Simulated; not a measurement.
Isolated molecules relaxed with PBE0-D4/def2-TZVP; ΔE leaves out vibrations. CCSD(T)/CBS is the MP2 limit (def2-TZVPP, def2-QZVPP) plus CCSD(T) − MP2 in def2-TZVPP, frozen cores. This one scheme is used for every species. DFT in def2-TZVPP. B3LYP here is the variant with VWN-RPA as its local correlation; programs differ in this. HSE06 is defined as in plane-wave codes. Scalar relativity is left out up to krypton. One conformer a species, not always the lowest. Close contacts that the SMILES don't draw, and that count in the energies: Cl···Zn 2.90 Å in `[CH3][Zn][S][Si](Cl)(Cl)Cl`.

Consider the ligand exchange at a Zn–S bond: `[CH3][Zn][S][Si](Cl)(Cl)Cl` + `C#CO` → `C#C[O][Zn][CH3]` + `S[Si](Cl)(Cl)Cl`.

Is it downhill or uphill in electronic energy at CCSD(T)/CBS, and by how much? (Best estimate.)

The program gave: Uphill: ΔE = +0.48 eV.

What do these levels give: B3LYP-D4, r2SCANh-D4, HSE06-D4, PBE, revPBE, r2SCAN, HSE06, HF/def2-SVP, SCS-MP2/def2-TZVPP, CCSD/def2-TZVPP, HF/CBS(def2), MP2/CBS(def2)? (Best estimate.)

Computed: B3LYP-D4 0.38, r2SCANh-D4 0.46, HSE06-D4 0.50, PBE 0.40, revPBE 0.35, r2SCAN 0.42, HSE06 0.45, HF/def2-SVP 0.37, SCS-MP2/def2-TZVPP 0.37, CCSD/def2-TZVPP 0.38, HF/CBS(def2) 0.30, MP2/CBS(def2) 0.51 eV.

Largest T1 diagnostic among the species: 0.016.

In def2-TZVPP, CCSD(T) changes the Hartree–Fock value by +0.07 eV (the triples alone add +0.02 eV) and MP2 changes it by +0.11 eV. The D4 term adds +0.09 eV with B3LYP and +0.05 eV with PBE0; it sums over pairs of atoms, weighted by their polarisabilities, and B3LYP, whose exchange is more repulsive, gets the larger term. From PBE to PBE0 (25 % exact exchange), in def2-TZVPP and without D4, ΔE moves by +0.05 eV.

Wall times of runs on species here (5 to 10 atoms): CCSD(T)/def2-SVP single point (2 runs), 0.3 to 2.1 s each on 4 threads; PBE0-D4/def2-TZVP vibrational analysis (4 runs), 10 s to 2.1 min each on 2 to 4 threads, plus one NVIDIA H100 GPU for 2 of the runs. They ran on various AMD EPYC and Arm Neoverse processors. The hosts and some GPUs were shared with other jobs. The program was a development build.
